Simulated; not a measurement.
LaCp2F(THF) (C₁₄H₁₈FLaO), 35 atoms. Hardware: 2 threads of AMD EPYC 7R13 on a shared host and a share (18 GiB) of an NVIDIA H100 80GB HBM3.

In the def2 sets La takes a core potential; there is no spin–orbit coupling. Correlated methods freeze 16 core orbitals; core or outer-core shells of La are correlated, in sets that lack core-valence functions. Single mean-field runs in def2-TZVP are fitted with def2-universal-jkfit.

Problem. How many basis functions does each of these runs have, and roughly what does it cost? PBE-D4/def2-TZVP, charge 1 doublet, energy, from earlier orbitals; PBE-D4/def2-TZVP, charge 0 singlet, energy, from earlier orbitals; PBE0-D4/def2-TZVP, charge 1 doublet at the geometry of the charge 0 singlet, energy; RPA@PBE/def2-SVP, charge 0 singlet, energy, from earlier orbitals; PBE0-D4/def2-TZVP, charge 1 doublet, energy, from earlier orbitals; BHLYP-D4/def2-TZVP, charge 1 doublet at the geometry of the charge 0 singlet, energy, from earlier orbitals; r2SCAN-D4/def2-TZVP, charge 0 triplet at the geometry of the charge 0 singlet, energy, from earlier orbitals; BHLYP-D4/def2-TZVP, charge -1 doublet at the geometry of the charge 0 singlet, energy, from earlier orbitals; revPBE-D4/def2-TZVP, charge 0 singlet, energy, from earlier orbitals; PBE0-D4/def2-TZVP, charge -1 doublet at the geometry of the charge 0 singlet, energy; BLYP-D4/def2-TZVP, charge 0 singlet, energy, from earlier orbitals; PBE-D4/def2-SVP, charge 0 singlet, relaxation, 15 steps.

Solution. Other jobs shared the machine, so times can vary by a factor of up to 3.

| run | functions | fitting or Cholesky vectors | wall time | peak host memory (GiB) |
| --- | --- | --- | --- | --- |
| PBE-D4/def2-TZVP, charge 0 singlet, energy, from earlier orbitals | 644 | 1755 | 5.5 s | 1 |
| revPBE-D4/def2-TZVP, charge 0 singlet, energy, from earlier orbitals | 644 | 1755 | 6.5 s | 1 |
| RPA@PBE/def2-SVP, charge 0 singlet, energy, from earlier orbitals | 346 | 3541 | 7 s | 1.9 |
| BLYP-D4/def2-TZVP, charge 0 singlet, energy, from earlier orbitals | 644 | 1755 | 7.5 s | 1 |
| BHLYP-D4/def2-TZVP, charge -1 doublet at the geometry of the charge 0 singlet, energy, from earlier orbitals | 644 | 1755 | 9 s | 1.3 |
| BHLYP-D4/def2-TZVP, charge 1 doublet at the geometry of the charge 0 singlet, energy, from earlier orbitals | 644 | 1755 | 12 s | 1.3 |
| PBE0-D4/def2-TZVP, charge -1 doublet at the geometry of the charge 0 singlet, energy | 644 | 1755 | 14 s | 1.2 |
| PBE0-D4/def2-TZVP, charge 1 doublet, energy, from earlier orbitals | 644 | 1755 | 14 s | 1.1 |
| PBE-D4/def2-TZVP, charge 1 doublet, energy, from earlier orbitals | 644 | 1755 | 15 s | 1.1 |
| PBE0-D4/def2-TZVP, charge 1 doublet at the geometry of the charge 0 singlet, energy | 644 | 1755 | 15 s | 1.3 |
| r2SCAN-D4/def2-TZVP, charge 0 triplet at the geometry of the charge 0 singlet, energy, from earlier orbitals | 644 | 1755 | 16 s | 1.5 |
| PBE-D4/def2-SVP, charge 0 singlet, relaxation, 15 steps | 346 | 3795 | 58 s | 1 |
